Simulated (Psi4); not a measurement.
The Psi4 input:
```
memory 2 GB

molecule {
1 2
  P    -0.00022197    0.00134675    0.05738195
  H    -0.01584085    1.33647396   -0.31850022
  H     1.17315016   -0.66355618   -0.26696043
  H    -1.15397974   -0.69311897   -0.27526866
}

set basis 3-21g
set reference uhf

energy('scf')
print_variables()
```

**Question.** Predict the nuclear repulsion energy from HF/3-21G in Psi4.

**Answer.** 17.8494 Eh

**Question.** Predict the total energy from HF/3-21G.

**Answer.** -340.384175 Ha

These values belong to the state on which the SCF converged, which isn't shown to be the lowest.
